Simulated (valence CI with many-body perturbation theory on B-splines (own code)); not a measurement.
# E1 transitions of Rg⁹⁸⁺

Level of theory: relativistic CI+MBPT: three valence electrons over a frozen Dirac-Fock core [Ne], a basis of 11 s, 11 p, 10 d, 8 f, 5 g, 2 h functions for each j, with the one-electron correlation potential Σ1, the two-electron term Σ2, the three-electron term Σ3, Breit, model QED; selected CI, second order for the rest, scaled by the run's own slope (own B-spline code, finite nucleus).

No measured spectrum was set against this ion. As an estimate, large intervals hold to a few tenths of a per cent, small ones and those within an open d or f shell to about a per cent. The start configuration was taken from a lighter ion of the sequence.

Lines 101 to 150 of 570 in falling wavelength, among levels below 11311 eV, chosen from the strongest by gf and those to the six lowest levels. Wavelengths and rates use the calculated energies. Electric multipoles are in the length gauge, E1 and E2 with the static RPA response of the core. Weak lines are less certain than strong ones. Lines between different terms over intervals too small for the method are left out, as are lines whose strength nearly cancels. The highest levels of a list are the least certain.

Levels are named by their leading jj configuration (3d3/2^4 stands for four electrons in 3d with j = 3/2), which in mixed levels can hold well under half, so a name can repeat and another be missing. Letters in brackets count levels of one name in rising energy.

```csv
λ vac (Å),Upper,Lower,A (s⁻¹),log gf,Branch %
13.79,(3p3/2 3d3/2 3d5/2) J=1/2 [b],(3p3/2^2 3d3/2) J=3/2 [b],3.17e+12,-0.74,1.4
13.79,(3p3/2 3d5/2^2) J=1/2,(3p3/2^2 3d5/2) J=1/2,5.43e+12,-0.51,4.0
13.78,(3d3/2^2 3d5/2) J=3/2,(3p3/2 3d3/2^2) J=3/2 [a],1.57e+12,-0.75,0.8
13.77,(3p3/2 3d5/2^2) J=3/2 [b],(3p3/2^2 3d5/2) J=5/2 [b],2.36e+12,-0.57,1.7
13.76,(3s 3p3/2 3d5/2) J=5/2 [b],(3s 3p3/2^2) J=3/2,4.65e+12,-0.10,2.9
13.76,(3p1/2 3p3/2 3d5/2) J=3/2 [b],(3p1/2 3p3/2^2) J=1/2,1.87e+12,-0.67,2.2
13.76,(3s 3d5/2^2) J=1/2,(3s 3p3/2 3d5/2) J=3/2 [b],3.63e+12,-0.69,41.4
13.76,(3p1/2 3d3/2 3d5/2) J=3/2 [a],(3p1/2 3p3/2 3d3/2) J=3/2 [a],1.60e+12,-0.74,33.2
13.76,(3p1/2 3d3/2 3d5/2) J=1/2,(3p1/2 3p3/2 3d3/2) J=1/2 [a],2.40e+12,-0.87,70.9
13.76,(3p1/2 3d3/2 3d5/2) J=7/2 [a],(3p1/2 3p3/2 3d3/2) J=5/2 [a],1.80e+12,-0.39,53.7
13.75,(3s 3d3/2 3d5/2) J=5/2 [a],(3s 3p3/2 3d3/2) J=3/2 [a],2.46e+12,-0.38,2.0
13.75,(3s 3p1/2 3d5/2) J=5/2 [b],(3s 3p1/2 3p3/2) J=3/2 [b],1.66e+12,-0.55,57.7
13.75,(3s 3d3/2 3d5/2) J=3/2 [b],(3s 3p3/2 3d3/2) J=3/2 [b],1.29e+12,-0.84,0.6
13.74,(3p3/2^2 3d5/2) J=5/2 [b],(3p3/2^3) J=3/2,5.52e+12,-0.03,2.1
13.73,(3p3/2 3d3/2 3d5/2) J=9/2 [b],(3p3/2^2 3d3/2) J=7/2,4.74e+12,0.13,2.2
13.73,(3s 3d5/2^2) J=5/2,(3s 3p3/2 3d5/2) J=3/2 [a],8.57e+11,-0.84,12.2
13.73,(3p3/2 3d3/2 3d5/2) J=3/2 [b],(3p3/2^2 3d3/2) J=1/2,2.71e+12,-0.51,1.2
13.71,(3p1/2 3p3/2 3d5/2) J=5/2 [a],(3s 3p3/2 3d3/2) J=5/2 [a],1.46e+12,-0.61,3.3
13.69,(3s^2 3d5/2) J=5/2,(3s^2 3p3/2) J=3/2,3.01e+12,-0.29,99.9
13.69,(3s 3p1/2 3d5/2) J=3/2,(3s 3p1/2 3p3/2) J=3/2 [b],5.03e+11,-1.25,9.2
13.68,(3p3/2 3d5/2^2) J=3/2 [b],(3p3/2^2 3d5/2) J=3/2,5.23e+12,-0.23,3.9
13.68,(3p1/2 3d3/2 3d5/2) J=5/2 [a],(3p1/2 3p3/2 3d3/2) J=5/2 [a],1.01e+12,-0.77,13.9
13.67,(3s 3p1/2 3d5/2) J=7/2,(3s 3p1/2 3p3/2) J=5/2,2.58e+12,-0.24,97.9
13.66,(3s 3p3/2 3d5/2) J=7/2 [a],(3s 3p3/2^2) J=5/2,3.52e+12,-0.10,54.1
13.63,(3p1/2^2 3d5/2) J=5/2,(3p1/2^2 3p3/2) J=3/2,1.76e+12,-0.53,60.0
13.63,(3p3/2 3d3/2 3d5/2) J=5/2 [c],(3p3/2^2 3d3/2) J=3/2 [a],1.90e+12,-0.50,0.8
13.63,(3p1/2 3p3/2 3d5/2) J=5/2 [b],(3p1/2 3p3/2^2) J=3/2,3.54e+12,-0.23,3.5
13.63,(3s 3p3/2 3d5/2) J=3/2 [b],(3s 3p3/2^2) J=1/2,2.35e+12,-0.58,1.4
13.61,(3p1/2 3d3/2 3d5/2) J=5/2 [b],(3s 3d3/2^2) J=3/2,1.01e+12,-0.77,0.8
13.60,(3s 3p1/2 3d5/2) J=5/2 [a],(3s 3p1/2 3p3/2) J=3/2 [a],2.80e+12,-0.33,95.2
13.57,(3p1/2 3d3/2 3d5/2) J=7/2 [b],(3p1/2 3p3/2 3d3/2) J=5/2 [b],2.03e+12,-0.35,1.6
13.54,(3p1/2 3p3/2 3d5/2) J=7/2 [b],(3s 3p3/2 3d3/2) J=5/2 [a],3.09e+12,-0.17,5.5
13.52,(3p1/2 3d3/2 3d5/2) J=3/2 [b],(3p1/2 3p3/2 3d3/2) J=1/2 [b],1.55e+12,-0.77,1.1
13.52,(3p1/2 3d5/2^2) J=1/2,(3p1/2 3p3/2 3d5/2) J=3/2 [b],3.53e+12,-0.71,47.3
13.51,(3p3/2 3d3/2 3d5/2) J=3/2 [b],(3p3/2^2 3d3/2) J=3/2 [a],1.60e+12,-0.76,0.7
13.51,(3s 3d3/2 3d5/2) J=3/2 [a],(3s 3p3/2 3d3/2) J=1/2 [a],1.92e+12,-0.68,1.7
13.51,(3p1/2 3d5/2^2) J=7/2,(3p1/2 3p3/2 3d5/2) J=7/2 [a],1.17e+12,-0.59,20.2
13.47,(3p1/2 3d5/2^2) J=3/2,(3p1/2 3p3/2 3d5/2) J=3/2 [a],2.80e+12,-0.52,44.3
13.43,(3p1/2 3d5/2^2) J=9/2,(3p1/2 3p3/2 3d5/2) J=9/2,1.17e+12,-0.50,22.7
13.43,(3p1/2 3d5/2^2) J=5/2,(3p1/2 3p3/2 3d5/2) J=5/2 [a],2.76e+12,-0.35,46.2
13.40,(3s 3p1/2 3d5/2) J=5/2 [b],(3s 3p1/2 3p3/2) J=5/2,5.15e+11,-1.08,17.9
13.40,(3s 3d5/2^2) J=5/2,(3s 3p3/2 3d5/2) J=5/2 [a],3.61e+12,-0.23,51.5
13.37,(3s 3d5/2^2) J=3/2,(3s 3p3/2 3d5/2) J=3/2 [a],2.12e+12,-0.64,24.2
13.34,(3s 3d3/2 3d5/2) J=9/2,(3s 3p3/2 3d3/2) J=7/2,2.64e+12,-0.15,1.4
13.34,(3s 3p1/2 3d5/2) J=3/2,(3s 3p1/2 3p3/2) J=5/2,5.79e+10,-2.21,1.1
13.26,(3s 3d5/2^2) J=9/2,(3s 3p3/2 3d5/2) J=9/2,1.60e+12,-0.38,25.9
13.14,(3s 3p3/2 3d5/2) J=7/2 [b],(3s 3p3/2^2) J=5/2,1.31e+12,-0.57,0.8
13.13,(3p3/2 3d5/2^2) J=7/2 [b],(3p3/2^2 3d5/2) J=7/2,1.97e+12,-0.39,1.5
12.95,(3s 3p1/2 3d5/2) J=5/2 [b],(3s 3p1/2 3p3/2) J=3/2 [a],4.03e+09,-3.22,0.1
12.90,(3s 3p1/2 3d5/2) J=3/2,(3s 3p1/2 3p3/2) J=3/2 [a],2.08e+11,-1.68,3.8
```

Problem. How does gf follow from A for the line at 12.95 Å?

Solution. gf = 1.4992 × (2J+1)_upper × A / σ², with σ = 7719784 cm⁻¹ and 2J+1 = 6: gf = 0.000608.

The calculation behind this needed 76 s (wall time) on one thread of Arm Neoverse V1. The host was shared, so the time is rough.
